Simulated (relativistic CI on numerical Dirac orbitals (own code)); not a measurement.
# Line list: Forbidden lines, Cm7+

Calculated at this level of theory: Dirac-Coulomb-Breit CI, orbitals from a KLI potential per configuration, model QED, unscaled Slater integrals (own radial code, finite nucleus).

Configurations in the expansion (outside the closed core [Xe] 4f14 5d10): 5f⁵6s²6p⁴, 5f³6s²6p⁵7s, 5f⁴6s6p⁶. The list is cut by size and lacks configurations that can hold low levels.

```tsv
λ vac (Å)	Lower	Upper	Type	A (s⁻¹)	gf	Branching (%)
3821.4	5f⁵6s²6p⁴ ⁸G°1/2 [1]	5f⁵6s²6p⁴ ⁶G°3/2 [26]	M1	8.29e+01	7.26e-07	40.2
4071.9	5f⁵6s²6p⁴ ⁸G°3/2 [2]	5f⁵6s²6p⁴ ⁶G°3/2 [26]	M1	8.21e+01	8.16e-07	39.8
4417.1	5f⁵6s²6p⁴ ⁸G°3/2 [2]	5f⁵6s²6p⁴ ⁶H°5/2 [24]	M1	8.69e+00	1.53e-07	9.4
4474.8	5f⁵6s²6p⁴ ⁸G°5/2 [3]	5f⁵6s²6p⁴ ⁶G°3/2 [26]	M1	2.33e+01	2.79e-07	11.3
4833.5	5f⁵6s²6p⁴ ⁸G°1/2 [1]	5f⁵6s²6p⁴ ⁶D°1/2 [18]	M1	6.91e+00	4.84e-08	65.5
4895.2	5f⁵6s²6p⁴ ⁸G°5/2 [3]	5f⁵6s²6p⁴ ⁶H°5/2 [24]	M1	3.28e+01	7.07e-07	35.6
4915.8	5f⁵6s²6p⁴ ⁸G°1/2 [1]	5f⁵6s²6p⁴ ⁶D°3/2 [16]	M1	2.34e+01	3.39e-07	80.1
5241.4	5f⁵6s²6p⁴ ⁸G°3/2 [2]	5f⁵6s²6p⁴ ⁶D°1/2 [18]	M1	3.50e+00	2.89e-08	33.2
5338.3	5f⁵6s²6p⁴ ⁸G°3/2 [2]	5f⁵6s²6p⁴ ⁶D°3/2 [16]	M1	1.49e+00	2.55e-08	5.1
5671.4	5f⁵6s²6p⁴ ⁸G°7/2 [4]	5f⁵6s²6p⁴ ⁶H°5/2 [24]	M1	3.08e+01	8.92e-07	33.5
6052.8	5f⁵6s²6p⁴ ⁸G°5/2 [3]	5f⁵6s²6p⁴ ⁶D°3/2 [16]	M1	2.78e+00	6.12e-08	9.5
6186.3	5f⁵6s²6p⁴ ⁸G°3/2 [2]	5f⁵6s²6p⁴ ⁶H°5/2 [12]	M1	3.06e+01	1.05e-06	62.0
6799.7	5f⁵6s²6p⁴ ⁸G°5/2 [3]	5f⁵6s²6p⁴ ⁶H°7/2 [14]	M1	1.04e+01	5.79e-07	37.6
7166.7	5f⁵6s²6p⁴ ⁸G°5/2 [3]	5f⁵6s²6p⁴ ⁶H°5/2 [12]	M1	1.83e+01	8.46e-07	37.1
7203.1	5f⁵6s²6p⁴ ⁸G°11/2 [6]	5f⁵6s²6p⁴ ⁸G°13/2 [25]	M1	1.39e+00	1.51e-07	19.9
7750.2	5f⁵6s²6p⁴ ⁸G°1/2 [1]	5f⁵6s²6p⁴ ⁸D°3/2 [7]	M1	6.63e-01	2.39e-08	59.6
7844.2	5f⁵6s²6p⁴ ⁸G°3/2 [2]	5f⁵6s²6p⁴ ⁸D°5/2 [8]	M1	3.18e+00	1.76e-07	90.9
7997.2	5f⁵6s²6p⁴ ⁸G°5/2 [3]	5f⁵6s²6p⁴ ⁸F°7/2 [10]	M1	3.26e+00	2.50e-07	79.1
8123.6	5f⁵6s²6p⁴ ⁸G°9/2 [5]	5f⁵6s²6p⁴ ⁸G°11/2 [20]	M1	4.21e+00	5.00e-07	47.8
8170.2	5f⁵6s²6p⁴ ⁸G°7/2 [4]	5f⁵6s²6p⁴ ⁶I°9/2 [15]	M1	3.24e+00	3.24e-07	22.9
8395.7	5f⁵6s²6p⁴ ⁸G°7/2 [4]	5f⁵6s²6p⁴ ⁶H°7/2 [14]	M1	1.56e+01	1.32e-06	56.1
9129.9	5f⁵6s²6p⁴ ⁸G°7/2 [4]	5f⁵6s²6p⁴ ⁸F°9/2 [11]	M1	7.68e+00	9.60e-07	98.4
10437.4	5f⁵6s²6p⁴ ⁸G°9/2 [5]	5f⁵6s²6p⁴ ⁶I°9/2 [15]	M1	1.02e+01	1.66e-06	71.9
10607.2	5f⁵6s²6p⁴ ⁸G°11/2 [6]	5f⁵6s²6p⁴ ⁸G°11/2 [20]	M1	7.18e-01	1.45e-07	8.2
10808.3	5f⁵6s²6p⁴ ⁸G°9/2 [5]	5f⁵6s²6p⁴ ⁶H°7/2 [14]	M1	1.58e+00	2.22e-07	5.7
12088.6	5f⁵6s²6p⁴ ⁸G°11/2 [6]	5f⁵6s²6p⁴ ⁸F°11/2 [17]	M1	4.83e+00	1.27e-06	82.0
12620.2	5f⁵6s²6p⁴ ⁸F°7/2 [10]	5f⁵6s²6p⁴ ⁶H°5/2 [24]	M1	7.51e+00	1.08e-06	8.2
14184.5	5f⁵6s²6p⁴ ⁸G°9/2 [5]	5f⁵6s²6p⁴ ⁸F°7/2 [10]	M1	3.81e-01	9.18e-08	9.2
14308.1	5f⁵6s²6p⁴ ⁸I°13/2 [9]	5f⁵6s²6p⁴ ⁸G°13/2 [21]	M1	2.21e+00	9.50e-07	66.7
14928.5	5f⁵6s²6p⁴ ⁸G°11/2 [6]	5f⁵6s²6p⁴ ⁶I°9/2 [15]	M1	6.65e-01	2.22e-07	4.7
15444.8	5f⁵6s²6p⁴ ⁶H°5/2 [12]	5f⁵6s²6p⁴ ⁶H°5/2 [24]	M1	8.26e+00	1.77e-06	9.0
17164.0	5f⁵6s²6p⁴ ⁶D°3/2 [16]	5f⁵6s²6p⁴ ⁶G°3/2 [26]	M1	6.16e+00	1.09e-06	3.0
18605.6	5f⁵6s²6p⁴ ⁸I°15/2 [13]	5f⁵6s²6p⁴ ⁸G°15/2 [23]	M1	5.90e-01	4.90e-07	46.9
19295.5	5f⁵6s²6p⁴ ⁸I°13/2 [9]	5f⁵6s²6p⁴ ⁸F°11/2 [17]	M1	5.55e-01	3.72e-07	9.4
22444.9	5f⁵6s²6p⁴ ⁸G°11/2 [20]	5f⁵6s²6p⁴ ⁸G°13/2 [25]	M1	4.74e+00	5.01e-06	68.0
24903.4	5f⁵6s²6p⁴ ⁸F°9/2 [11]	5f⁵6s²6p⁴ ⁸G°11/2 [20]	M1	3.51e+00	3.92e-06	39.9
26142.2	5f⁵6s²6p⁴ ⁸I°15/2 [13]	5f⁵6s²6p⁴ ⁸G°13/2 [21]	M1	5.09e-01	7.30e-07	15.3
26286.9	5f⁵6s²6p⁴ ⁸G°13/2 [21]	5f⁵6s²6p⁴ ⁸G°13/2 [25]	M1	7.41e-01	1.07e-06	10.6
31607.5	5f⁵6s²6p⁴ ⁸I°13/2 [9]	5f⁵6s²6p⁴ ⁸I°15/2 [13]	M1	2.52e+00	6.03e-06	100.0
32365.9	5f⁵6s²6p⁴ ⁸G°11/2 [6]	5f⁵6s²6p⁴ ⁸I°13/2 [9]	M1	2.94e+00	6.47e-06	100.0
33724.0	5f⁵6s²6p⁴ ⁸I°15/2 [13]	5f⁵6s²6p⁴ ⁸I°17/2 [19]	M1	1.49e+00	4.58e-06	100.0
34694.2	5f⁵6s²6p⁴ ⁸G°9/2 [5]	5f⁵6s²6p⁴ ⁸G°11/2 [6]	M1	2.73e+00	5.91e-06	100.0
35768.8	5f⁵6s²6p⁴ ⁸G°5/2 [3]	5f⁵6s²6p⁴ ⁸G°7/2 [4]	M1	2.86e+00	4.40e-06	100.0
37613.5	5f⁵6s²6p⁴ ⁸G°7/2 [4]	5f⁵6s²6p⁴ ⁸G°9/2 [5]	M1	2.30e+00	4.87e-06	100.0
45220.9	5f⁵6s²6p⁴ ⁸G°3/2 [2]	5f⁵6s²6p⁴ ⁸G°5/2 [3]	M1	1.42e+00	2.60e-06	100.0
```

Terms are leading LS components. Brackets give the number of a level in order of energy, since labels repeat. The list gives strong lines, with weight on those to low levels, among the lowest 200 of 3542 levels, so that lines to higher ones, which can be the strongest, are missing. Levels whose partners in the same complex of configurations lie outside the list can be far off, and so can their lines. Rates are taken at the computed energies, electric ones in the length gauge.

At this charge configurations can still be misplaced by up to about 7 % of their energy. Terms inside the open d or f shell come out 10 to 20 % too wide with unscaled integrals. Levels and lines within the n = 5 or 6 shells can be off by up to 10 % or somewhat more, and those that change n by about 2 %, since core polarisation is missing.

LS names give the leading component of a level, which can be under half, so a name can repeat, a term be missing and a line seem to break the LS rules.

Time and hardware: the run behind this took 4.6 s of wall time on one thread (processor not recorded).
